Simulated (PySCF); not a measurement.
Isomers of C8H8O, from PBE0-D3(BJ)/def2-SVP geometry optimisation, gas phase in PySCF. One conformer each, no zero-point energy, no frequencies.

Question: Which isomer lies lower at this level?
A. `[O:1]=[CH:2][C:3]1=[CH:4][C@@H:5]2[CH:6]=[CH:7][C@H:8]1[CH2:9]2` with O1–C2–C3–C4 177°: A = 3602, B = 1364, C = 1254 MHz, dipole 3.34 D
B. `Cc1cccc(=O)cc1`: A = 3420, B = 1237, C = 913.7 MHz, dipole 4.81 D

Answer: B. That is `c1(C)ccc(=O)ccc1`, 21.5 kcal/mol below the other.

| SMILES | mapped SMILES | E (Eh) | relative (kcal/mol) | relative (kJ/mol) | dipole (D) |
| --- | --- | --- | --- | --- | --- |
| Cc1cccc(=O)cc1 | [CH3:1][c:2]1[cH:3][cH:4][cH:5][c:6](=[O:7])[cH:8][cH:9]1 | -384.13949 | 0.0 | 0.0 | 4.81 |
| O=CC1=C[C@@H]2C=C[C@H]1C2 | [O:1]=[CH:2][C:3]1=[CH:4][C@@H:5]2[CH:6]=[CH:7][C@H:8]1[CH2:9]2 | -384.10522 | 21.5 | 90.0 | 3.34 |

Time and hardware: of two timed runs behind this (PBE0-D3(BJ)/def2-SVP geometry optimisation; inputs of 17 atoms), the shorter took 53 s of wall time and the longer 76 s, on one thread of Intel Xeon 6975P-C or Intel Xeon Platinum 8488C. The hosts were shared with other jobs.
